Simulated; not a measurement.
Consider the silylene formation by 1,1-elimination: `CB[SiH](O)S` → `O[SiH]` + `CBS`.

Computed with an electronic-structure code on PBE0-D4/def2-TZVP structures; ΔE is electronic, products minus reactants. CCSD(T)/CBS adds triple-zeta CCSD(T) − MP2 to the extrapolated MP2 energy (def2 sets, frozen cores). This one scheme is used for every species. Each species was taken in one conformer, which may not be the lowest. Close contacts that the SMILES don't draw, and that count in the energies: S···B 2.13 Å in `CB[SiH](O)S`.

`CB[SiH](O)S`:

Z-matrix (Å, degrees):
```
C
B 1 1.588
H 1 1.094 2 111.7
H 1 1.095 2 108.8 3 -118.0
H 1 1.095 2 114.9 3 122.4
Si 2 1.949 1 121.1 3 -148.0
S 2 2.135 1 108.7 3 -73.4
H 2 1.199 1 120.7 3 49.9
O 6 1.641 2 126.4 1 2.1
H 6 1.480 2 127.9 1 -174.6
H 7 1.343 2 99.3 1 155.0
H 9 0.959 6 116.4 2 -9.4
```

`O[SiH]`:

Cartesian coordinates in Å:
```
O -0.650 0.168 -0.391
Si 0.566 -0.482 0.529
H -1.439 -0.378 -0.443
H 1.524 0.692 0.305
```

`CBS`:

Z-matrix (Å, degrees):
```
C
B 1 1.558
H 1 1.096 2 109.5
H 1 1.096 2 109.6 3 115.0
H 1 1.092 2 115.2 3 -122.5
S 2 1.782 1 119.7 3 122.5
H 2 1.195 1 121.8 3 -57.5
H 6 1.343 2 98.9 1 -180.0
```

```json
{"species": "`CB[SiH](O)S`", "CCSD(T)/CBS(def2) energy (Eh)": "-829.14736"}
{"species": "`O[SiH]`", "CCSD(T)/CBS(def2) energy (Eh)": "-365.43832"}
{"species": "`CBS`", "CCSD(T)/CBS(def2) energy (Eh)": "-463.66090"}
```

Problem. Work out ΔE.

Solution. ΔE = (-365.43832) + (-463.66090) − (-829.14736) = 0.04814 Eh = +126.4 kJ/mol.

Largest T1 diagnostic among the species: 0.016.

From PBE to PBE0 (25 % exact exchange), in def2-TZVPP and without D4, ΔE moves by +5.4 kJ/mol. The D4 term adds +20.8 kJ/mol with B3LYP and +11.3 kJ/mol with PBE0; it sums over pairs of atoms, weighted by their polarisabilities, and B3LYP, whose exchange is more repulsive, gets the larger term.

B3LYP here is the variant with VWN-RPA as its local correlation; programs differ in this.

Wall-clock times of runs on species here (4 to 12 atoms): PBE0-D4/def2-TZVPP single point (3 runs), 0.3 to 4 s each; PBE0-D4/def2-TZVP relaxation (3 runs), 2.1 to 43 s each; CCSD(T)/def2-TZVPP single point (3 runs), 1 s to 3.4 min each; PBE0-D4/def2-TZVP vibrational analysis (2 runs), 6 to 62 s each. They ran on 2 to 4 threads of Arm Neoverse V1 or Arm Neoverse V2 (where recorded). Some hosts were shared, so the times are rough. The program was a development build.
